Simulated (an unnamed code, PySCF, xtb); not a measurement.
Energy difference R1 → 2 P1, each structure at its B3LYP-D3(BJ)/def2-SVP stationary point, reached from a drawn start (curvature not checked).
R1: C4F8 (SMILES FC1(F)C(F)(F)C(F)(F)C1(F)F), charge 0, multiplicity 1. Its ring is planar at this stationary point; the real gas-phase molecule is slightly puckered.
P1, C2F4 (SMILES FC(F)=C(F)F) (charge 0, multiplicity 1):
```xyz
6

F     -1.577    -0.197     0.781
C     -0.561    -0.357    -0.040
F     -0.757    -1.292    -0.946
C      0.561     0.357     0.040
F      0.757     1.292     0.946
F      1.577     0.197    -0.781
```

P less R. No zero-point or thermal terms.

Correlated levels freeze the cores.

Codes used: unnamed code (Gaussian orbitals); PySCF for the D3/D4 terms; xtb for the GFN methods. All values are computed, each at the level named.

```json
[
 {"level": "GFN2-xTB", "reaction energy (kcal/mol)": "30.49"},
 {"level": "HF/cc-pVDZ", "reaction energy (kcal/mol)": "50.97"},
 {"level": "SVWN5/def2-TZVPP", "reaction energy (kcal/mol)": "56.71"},
 {"level": "PBE-D3(BJ)/def2-TZVPP", "reaction energy (kcal/mol)": "45.11"},
 {"level": "PBE-D4/def2-TZVPP", "reaction energy (kcal/mol)": "45.78"},
 {"level": "BLYP-D4/def2-TZVPP", "reaction energy (kcal/mol)": "38.10"},
 {"level": "B3LYP-D4/def2-TZVPP", "reaction energy (kcal/mol)": "44.45"},
 {"level": "MP2/cc-pVTZ", "reaction energy (kcal/mol)": "54.90"},
 {"level": "CCSD/cc-pVDZ", "reaction energy (kcal/mol)": "(withheld)"}
]
```

Question: Fill in the missing entries.

Answer: 
- CCSD/cc-pVDZ, reaction energy (kcal/mol): 50.78

The unnamed code is an electronic-structure program.
